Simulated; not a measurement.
The numbers below are computed, except where a source is named.
Coulomb parameter of the 5f shell of neutral plutonium in the model configuration [Rn] 5f5 6d1 7s2, as a second difference U = [E(n + 0.25) + E(n - 0.25) - 2 E(n)] / (0.25)^2 with all orbitals relaxed. "Bare": the charge of the atom changes with n. "Screened": the 6d shell takes up the change at fixed total charge, which measures U(5f,5f) + U(6d,6d) - 2 U(5f,6d). Level of theory: scalar-relativistic Kohn-Sham, PBE, spin-unpolarised, spherical densities, point nucleus (a radial shooting solver on a logarithmic mesh with Libxc functionals).

case                     configuration  E - E(n) (eV)
start                 [Rn] 5f5 6d1 7s2          0.000
bare +0.25         [Rn] 5f5.25 6d1 7s2         -1.003
bare -0.25         [Rn] 5f4.75 6d1 7s2          1.618
screened +0.25  [Rn] 5f5.25 6d0.75 7s2         -0.677
screened -0.25  [Rn] 5f4.75 6d1.25 7s2          0.832

U(bare) = 9.835 eV, U(screened by 6d) = 2.477 eV, against the Slater integral F0(5f,5f) = 18.671 eV with frozen orbitals. The step up makes a negative ion, whose loosely bound charge lowers the bare value.

Run times: 5 timed runs behind this needed 0.31 to 0.34 s of wall time each (median 0.32 s), on one thread of Intel Xeon Platinum 8259CL. The hosts were shared with other jobs.
